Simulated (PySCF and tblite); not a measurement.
The numbers below are computed, except where a source is named.
4 regioisomers of C7H10O:

```json
{"isomer": "A", "SMILES": "[OH:1][C@@H:2]1[C@H:3]2[CH:4]=[CH:5][C@@H:6]1[CH2:7][CH2:8]2"}
{"isomer": "B", "SMILES": "[OH:1][C@:2]12[CH:3]=[CH:4][C@H:5]([CH2:6][CH2:7]1)[CH2:8]2"}
{"isomer": "C", "SMILES": "[OH:1][C@@H:2]1[CH2:3][C@H:4]2[CH:5]=[CH:6][C@@H:7]1[CH2:8]2"}
{"isomer": "D", "SMILES": "[OH:1][C:2]1=[CH:3][C@H:4]2[CH2:5][CH2:6][C@@H:7]1[CH2:8]2"}
```

Each isomer is a Boltzmann average at 298.15 K over at most 3 conformers: GFN2-xTB geometries, energies B3LYP/def2-SVP (IEF-PCM, dichloromethane) (D3(BJ) added where defined), GIAO shieldings wB97X-D/pcSseg-1 (IEF-PCM, dichloromethane), GFN2-xTB thermal terms. Programs: PySCF with density fitting and tblite.

(1) What shifts does each isomer give (ppm; of two unlike H on one atom, a is the less shielded)?

H on N, O and S are left out: they exchange, and hydrogen bonds move them by several ppm. Shifts are unscaled: against experiment ¹³C can be off by 15 ppm or more and ¹H by 0.8 ppm. The search found a single conformer for at least one isomer; other rotamers may be missing.

## Answers

(1) 
A: ¹H (against TMS): 6.37 (H4/H5, 2H), 3.68 (H2, 1H), 2.47 (H3/H6, 2H), 1.98 (H7a/H8a, 2H), 1.05 (H7b/H8b, 2H). ¹³C (against TMS): 145.4 (C4/C5), 88.5 (C2), 49.7 (C3/C6), 24.9 (C7/C8).

B: ¹H (against TMS): 6.56 (H4, 1H), 6.48 (H3, 1H), 2.60 (H5, 1H), 2.03 (H6a, 1H), 1.87 (H7a, 1H), 1.40 (H7b, 1H), 1.39 (H8a, 1H), 1.37 (H8b, 1H), 1.25 (H6b, 1H). ¹³C (against TMS): 150.3 (C3), 146.9 (C4), 91.2 (C2), 60.6 (C8), 42.7 (C5), 33.7 (C7), 30.5 (C6).

C: ¹H (against TMS): 6.66 (H5, 1H), 6.44 (H6, 1H), 4.10 (H2, 1H), 2.72 (H4, 1H), 2.59 (H7, 1H), 1.74 (H8a, 1H), 1.68 (H3a, 1H), 1.54 (H8b, 1H), 1.39 (H3b, 1H). ¹³C (against TMS): 152.1 (C5), 144.8 (C6), 77.4 (C2), 54.2 (C7), 50.1 (C8), 44.0 (C4), 40.6 (C3).

D: ¹H (against TMS): 4.94 (H3, 1H), 2.64 (H4, 1H), 2.53 (H7, 1H), 1.82 (H5a, 1H), 1.78 (H6a, 1H), 1.46 (H8a, 1H), 1.37 (H6b, 1H), 1.26 (H5b, 1H), 1.06 (H8b, 1H). ¹³C (against TMS): 176.1 (C2), 105.9 (C3), 52.1 (C8), 48.2 (C7), 43.4 (C4), 31.5 (C5), 28.1 (C6). H not on carbon is left out.

Run time: the calculation behind this (18 atoms in its input) took 8.9 min on one thread of Arm Neoverse V1, with a peak memory of 1.2 GiB. The host was shared, so the time is rough.
